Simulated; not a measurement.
Reactions of C₃H₁₀N₂ (`CCNCN`).

Isolated molecules relaxed with PBE0-D4/def2-TZVP; ΔE leaves out vibrations. CBS: MP2 limit from def2 TZ/QZ plus the TZ coupled-cluster correction, frozen cores. This one scheme is used for every species. Functionals use def2-TZVPP. One conformer a species, not always the lowest.

```json
{"reaction": "`CCNCN` + `[AlH2][S][SiH3]` → `[CH3][AlH][S][SiH3]` + `CNCN`", "ωB97X-V (kcal/mol)": "-10.3", "HF/CBS(def2) (kcal/mol)": "-8.3", "MP2/CBS(def2) (kcal/mol)": "-11.3", "B2PLYP (kcal/mol)": "-11.1", "CCSD(T)/CBS(def2) (kcal/mol)": "-10.7"}
{"reaction": "`CCNCN` + `N=C[SiH3]` → `NC/N=C/[SiH3]` + `CCN`", "ωB97X-V (kcal/mol)": "-2.0", "HF/CBS(def2) (kcal/mol)": "-2.4", "MP2/CBS(def2) (kcal/mol)": "-2.8", "B2PLYP (kcal/mol)": "-2.9", "CCSD(T)/CBS(def2) (kcal/mol)": "-2.3"}
{"reaction": "`CCNCN` + `C[Si]O` → `CO[Si]C` + `CNCN`", "ωB97X-V (kcal/mol)": "12.4", "HF/CBS(def2) (kcal/mol)": "11.8", "MP2/CBS(def2) (kcal/mol)": "14.9", "B2PLYP (kcal/mol)": "12.3", "CCSD(T)/CBS(def2) (kcal/mol)": "13.9"}
{"reaction": "`CCNCN` + H–F → `CCF` + `NCN`", "ωB97X-V (kcal/mol)": "0.8", "HF/CBS(def2) (kcal/mol)": "-2.6", "MP2/CBS(def2) (kcal/mol)": "5.9", "B2PLYP (kcal/mol)": "0.4", "CCSD(T)/CBS(def2) (kcal/mol)": "3.9"}
{"reaction": "`CCNCN` + `BO` → `BOCN` + `CCN`", "ωB97X-V (kcal/mol)": "-0.4", "HF/CBS(def2) (kcal/mol)": "-1.3", "MP2/CBS(def2) (kcal/mol)": "1.3", "B2PLYP (kcal/mol)": "-1.0", "CCSD(T)/CBS(def2) (kcal/mol)": "0.5"}
{"reaction": "`CCNCN` + `BN[SiH3]` → `BN([SiH3])CC` + `NCN`", "ωB97X-V (kcal/mol)": "0.5", "HF/CBS(def2) (kcal/mol)": "2.5", "MP2/CBS(def2) (kcal/mol)": "-0.2", "B2PLYP (kcal/mol)": "0.6", "CCSD(T)/CBS(def2) (kcal/mol)": "0.0"}
```

Largest T1 diagnostic: 0.014, for `CO[Si]C`.

Wall-clock times of runs on species here (2 to 15 atoms): PBE0-D4/def2-TZVPP single point (16 runs), 0.15 to 7 s each; wB97X-V/def2-TZVPP single point (16 runs), 0.4 to 18 s each; CCSD(T)/def2-TZVPP single point (16 runs), 0.25 s to 24 min each; PBE0-D4/def2-TZVP relaxation (16 runs), 0.76 to 71 s each; PBE0-D4/def2-TZVP vibrational analysis (13 runs), 1.2 s to 7.2 min each. They ran on 2 to 4 threads of various Arm Neoverse and Intel Xeon processors (where recorded). Some hosts were shared with other jobs. The program was a development build.
